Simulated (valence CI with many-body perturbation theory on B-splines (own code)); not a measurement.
E1 transitions of Rn72+

Level of theory: valence CI with perturbative core correlation (CI+MBPT): four valence electrons over a frozen Dirac-Fock core [Ne], radial functions for each j: 11 s, 11 p, 9 d, 7 f, 5 g, 2 h, 1 i, with the one-electron correlation potential Σ1, the two-electron term Σ2, the three-electron term Σ3, Breit, model QED; selected CI, second order for the rest (own B-spline code, finite nucleus).

No measured spectrum was set against this ion. As an estimate, large intervals hold to a few tenths of a per cent, small ones and those within an open d or f shell to about a per cent.

Lines 151 to 200 of 259 in falling wavelength, among levels below 166.44 Ry, chosen from the strongest by gf and those to the six lowest levels. Wavelengths and rates use the calculated energies. Electric multipoles are in the length gauge, E1 and E2 with the static RPA response of the core. Weak lines are less certain than strong ones. Lines between different terms over intervals too small for the method are left out, as are lines whose strength nearly cancels. The highest levels of a list are the least certain.

Levels are named by their leading jj configuration (3d3/2^4 stands for four electrons in 3d with j = 3/2), which in mixed levels can hold well under half, so a name can repeat and another be missing. Letters in brackets count levels of one name in rising energy.

```csv
λ vac (nm),Upper,Lower,A (s⁻¹),log gf,Branch %
1.253,(3s 3p1/2 3p3/2 3d5/2) J=3 [d],(3s^2 3p1/2 3d5/2) J=3,3.72e+12,-0.21,59.0
1.253,(3s 3p1/2 3p3/2 3d5/2) J=2 [c],(3s^2 3p1/2 3d5/2) J=3,5.09e+11,-1.22,16.1
1.252,(3s 3p1/2 3p3/2^2) J=1 [a],(3s^2 3p1/2 3p3/2) J=1,3.68e+12,-0.59,98.1
1.252,(3s 3p1/2 3p3/2 3d5/2) J=1 [c],(3s^2 3p1/2 3d5/2) J=2,1.39e+12,-1.01,63.1
1.250,(3s 3p1/2 3p3/2 3d5/2) J=3 [d],(3s^2 3p1/2 3d5/2) J=2,1.64e+12,-0.57,26.0
1.250,(3s 3p1/2 3p3/2 3d5/2) J=2 [c],(3s^2 3p1/2 3d5/2) J=2,1.57e+12,-0.74,49.5
1.250,(3s 3p1/2 3p3/2 3d3/2) J=2 [b],(3s 3p1/2^2 3p3/2) J=1,2.96e+11,-1.46,6.4
1.249,(3p1/2^2 3p3/2 3d3/2) J=1,(3s 3p1/2^2 3d3/2) J=1,1.98e+12,-0.86,59.8
1.248,(3s 3p1/2 3p3/2 3d3/2) J=3 [c],(3s^2 3p1/2 3d3/2) J=2,8.35e+12,0.13,87.8
1.248,(3s 3p1/2 3d3/2^2) J=2,(3s 3p1/2^2 3d3/2) J=1,3.85e+12,-0.35,95.9
1.247,(3s 3p1/2 3p3/2 3d3/2) J=2 [c],(3s^2 3p1/2 3d3/2) J=2,1.13e+12,-0.88,8.1
1.247,(3s 3p1/2 3p3/2^2) J=1 [b],(3s^2 3p1/2 3p3/2) J=2,9.37e+12,-0.18,76.9
1.246,(3s 3p1/2 3p3/2 3d3/2) J=1 [c],(3s^2 3p1/2 3d3/2) J=2,9.90e+12,-0.16,90.8
1.242,(3p1/2^2 3p3/2^2) J=2,(3s 3p1/2^2 3p3/2) J=2,1.16e+12,-0.87,28.8
1.239,(3s 3p1/2 3p3/2 3d5/2) J=2 [d],(3s^2 3p1/2 3d5/2) J=3,7.78e+12,-0.05,72.1
1.236,(3s 3p1/2 3d3/2^2) J=3,(3s 3p1/2^2 3d3/2) J=2,6.24e+12,0.00,98.5
1.236,(3s 3p1/2 3p3/2 3d5/2) J=2 [d],(3s^2 3p1/2 3d5/2) J=2,1.91e+12,-0.66,17.7
1.233,(3s 3p1/2 3p3/2^2) J=1 [b],(3s^2 3p1/2 3p3/2) J=1,2.76e+12,-0.72,22.7
1.231,(3s 3p1/2 3p3/2 3d3/2) J=1 [b],(3s 3p1/2^2 3p3/2) J=1,3.62e+11,-1.61,3.9
1.224,(3s 3p1/2 3p3/2 3d3/2) J=2 [c],(3s 3p1/2^2 3p3/2) J=1,5.04e+11,-1.25,3.6
1.224,(3s 3p1/2 3p3/2 3d3/2) J=1 [c],(3s 3p1/2^2 3p3/2) J=1,1.95e+11,-1.88,1.8
1.215,(3s^2 3d3/2^2) J=2,(3s^2 3p1/2 3d3/2) J=1,1.74e+13,0.28,67.6
1.212,(3s 3p1/2 3p3/2 3d3/2) J=2 [b],(3s 3p1/2^2 3p3/2) J=2,1.11e+12,-0.91,24.2
1.208,(3s 3p1/2 3p3/2 3d3/2) J=2 [d],(3s^2 3p1/2 3d3/2) J=2,4.77e+12,-0.28,27.3
1.206,(3s 3p1/2 3p3/2 3d3/2) J=1 [d],(3s^2 3p1/2 3d3/2) J=2,2.64e+11,-1.76,1.4
1.201,(3s^2 3p3/2 3d3/2) J=3,(3s^2 3p1/2 3p3/2) J=2,7.92e+12,0.08,100.0
1.201,(3s 3p1/2 3p3/2 3d3/2) J=3 [b],(3s 3p1/2^2 3p3/2) J=2,7.20e+12,0.04,83.8
1.195,(3s^2 3d3/2 3d5/2) J=3,(3s^2 3p1/2 3d5/2) J=3,9.51e+12,0.15,61.9
1.194,(3s 3p1/2 3p3/2 3d3/2) J=1 [b],(3s 3p1/2^2 3p3/2) J=2,7.80e+12,-0.30,85.0
1.193,(3s^2 3d3/2 3d5/2) J=3,(3s^2 3p1/2 3d5/2) J=2,5.22e+12,-0.11,34.0
1.190,(3s^2 3p3/2 3d3/2) J=1,(3s^2 3p1/2 3p3/2) J=2,1.19e+12,-1.12,7.7
1.189,(3s^2 3p3/2 3d3/2) J=2,(3s^2 3p1/2 3p3/2) J=2,1.40e+13,0.17,72.7
1.189,(3s 3p1/2 3p3/2 3d3/2) J=3 [c],(3s 3p1/2^2 3p3/2) J=2,1.10e+12,-0.79,11.6
1.188,(3s 3p1/2 3p3/2 3d3/2) J=2 [c],(3s 3p1/2^2 3p3/2) J=2,1.18e+13,0.10,85.6
1.188,(3s 3p1/2 3p3/2 3d3/2) J=1 [c],(3s 3p1/2^2 3p3/2) J=2,7.16e+11,-1.34,6.6
1.187,(3s 3p1/2 3p3/2 3d3/2) J=2 [d],(3s 3p1/2^2 3p3/2) J=1,4.67e+12,-0.31,26.8
1.185,(3s 3p1/2 3p3/2 3d3/2) J=1 [d],(3s 3p1/2^2 3p3/2) J=1,1.66e+13,0.02,86.5
1.182,(3s^2 3d3/2 3d5/2) J=4,(3s^2 3p1/2 3d5/2) J=3,1.15e+13,0.34,94.3
1.181,(3s^2 3d3/2 3d5/2) J=2,(3s^2 3p1/2 3d5/2) J=3,3.50e+12,-0.44,22.1
1.180,(3s 3p1/2 3p3/2 3d3/2) J=0 [b],(3s 3p1/2^2 3p3/2) J=1,1.06e+13,-0.65,71.2
1.179,(3s^2 3d3/2^2) J=0,(3s^2 3p1/2 3d3/2) J=1,2.82e+13,-0.23,99.3
1.179,(3s^2 3d3/2 3d5/2) J=2,(3s^2 3p1/2 3d5/2) J=2,1.15e+13,0.08,72.8
1.178,(3s^2 3p3/2 3d3/2) J=1,(3s^2 3p1/2 3p3/2) J=1,1.42e+13,-0.05,92.2
1.177,(3s^2 3p3/2 3d3/2) J=2,(3s^2 3p1/2 3p3/2) J=1,5.26e+12,-0.26,27.3
1.177,(3s^2 3p3/2 3d3/2) J=0,(3s^2 3p1/2 3p3/2) J=1,1.24e+13,-0.59,100.0
1.175,(3s^2 3p1/2 3d3/2) J=1,(3s^2 3p1/2^2) J=0,1.77e+13,0.04,99.9
1.173,(3s^2 3d3/2 3d5/2) J=1,(3s^2 3p1/2 3d5/2) J=2,1.45e+13,-0.05,95.0
1.153,(3s 3p1/2 3p3/2 3d3/2) J=2 [d],(3s 3p1/2^2 3p3/2) J=2,2.13e+12,-0.67,12.2
1.151,(3s 3p1/2 3p3/2 3d3/2) J=1 [d],(3s 3p1/2^2 3p3/2) J=2,8.67e+10,-2.29,0.5
1.150,(3s^2 3d3/2^2) J=2,(3s^2 3p1/2 3d3/2) J=2,8.25e+12,-0.09,32.1
```

The run behind this took 3.4 min on one thread of Arm Neoverse V1. The host was shared with other jobs, which can slow a run.
